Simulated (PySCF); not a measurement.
# Does the structure fit the spectrum?

A compound C6H7NSi gives the data below (simulated from a calculation) and was assigned the structure `C#C[SiH2]CC(=C)C#N`.

13C{1H} NMR (computed): δ 165.7 (CH), 157.0 (CH), 133.2 (C), 97.3 (C), 96.9 (C), 19.6 (CH2).

1H NMR (400 MHz, computed): δ 11.76 (br s, 1H), 8.01 (s, 1H), 7.27 (t, 1H), 5.11 (m, 2H), 2.03 (m, 2H).

No solvent, no relativistic terms, one conformer, rapidly exchanging positions averaged. NMR shieldings at PBE0/pcSseg-1/GIAO; structure optimised with GFN2-xTB; PySCF 2.14.0 with density-fitted response routines.

Referencing at the same level of theory: 1H (31.72 ppm) and 13C (186.93 ppm) vs TMS.

Question: Compare with the shifts computed for the proposed structure, pairing carbons in order of shift.

Answer: Numbering as in the mapped SMILES `[CH:1]#[C:2][SiH2:3][CH2:4][C:5](=[CH2:6])[C:7]#[N:8]`. Hydrogens are named by the atom that carries them.

```tsv
atom	computed for proposal	given list	difference
C6	138.4	165.7	-27.3
C5	125.2	157.0	-31.8
C7	124.0	133.2	-9.2
C1	106.4	97.3	+9.1
C2	84.9	96.9	-12.0
C4	25.4	19.6	+5.8
```

The rms difference is 18.7 ppm and the largest -31.8 ppm at C5 (fully substituted alkene carbon). The carbon types in order of shift don't match either: CH2, C, C, CH, C, CH2 for the proposal against CH, CH, C, C, C, CH2 in the data. The proposal doesn't fit.

Question: Which isomer fits?

Answer: `[H]/N=C\C#CC1=CC[SiH2]1`.

Carbon types of the structure: 3 × C, 2 × CH, 1 × CH2, leaving 3 H on heteroatoms. δC 157.0: C=N carbon. δC 133.2: fully substituted alkene carbon; an sp2 carbon of a C=C bond. δC 97.3, 96.9: alkyne carbon; sp carbons lie upfield of alkene carbons because the cylindrical π system leaves one tensor component strongly shielded. δH 11.76: hydrogen on an imine nitrogen; labile proton, position sensitive to the medium.

Other isomers checked: C#C[Si@H]1C[C@H](C#N)C1 (rms 52.7 ppm).

The shifts were computed for this structure.

OH/NH shifts are gas-phase values; hydrogen bonding in solution moves them, usually downfield. Shifts are as computed. Against solution values, carbons near 30 ppm lie about +3 ppm off and those near 130 ppm about +5 ppm. Of 1309 compounds with measured shifts, 239 miss one by over three times the rms of a fit or turn the order of signals round; such compounds aren't used in these exercises. Multiplicities follow the n + 1 count of equivalent neighbours, as no J values were calculated; m marks all less simple cases, F and P coupling included.

Run times: 3 timed runs behind this (PBE0/pcSseg-1 NMR shielding; inputs of 15 atoms) took 25 to 44 s of wall time each, on one thread of Arm Neoverse N1 or Arm Neoverse V2. The hosts were shared with other jobs.
